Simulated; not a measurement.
Values are calculated unless marked as measured or tabulated.
Fractional charge and spin in the 6d shell of bohrium: the spin-up occupation runs from 1 to 2 and the spin-down occupation from 1 to 2; the fullest corner is Bh+, [Rn] 5f14 7s2 6d(up 2, down 2). Code: a radial shooting solver on a logarithmic mesh with Libxc functionals. Model: scalar-relativistic Kohn-Sham, PBE, spin-polarised, spherical densities, finite nucleus; Fermi nuclear charge, rms radius of each element as measured or else 0.836 A^(1/3) + 0.57 fm. Energy (eV) minus the two flat planes that join the four corners (they meet along the diagonal where the two added fractions sum to one electron); zero is where a piecewise linear energy would lie.

down \ up       1    1.25     1.5    1.75       2
1           0.000  -0.996  -1.320  -0.984   0.000
1.25       -0.996  -1.277  -0.900   0.123  -0.902
1.5        -1.320  -0.900   0.164  -0.822  -1.192
1.75       -0.984   0.123  -0.822  -1.153  -0.886
2           0.000  -0.902  -1.192  -0.886   0.000

Corners above the fullest one (they belong to Bh2+ and the next ion): (up 2, down 1) 17.680 eV, (up 1, down 2) 17.680 eV, (up 1, down 1) 46.079 eV. With half an added electron in each spin the energy lies 0.164 eV from the planes, and with half an added electron in spin up alone -1.320 eV. The planes are only a guide here: the flat-plane condition holds for ground states with one frontier orbital, while this shell is degenerate and averaged over m.

Cost: 15 timed runs behind this needed 0.46 to 5.4 s of wall time each (median 0.48 s), on one thread (processor not recorded).
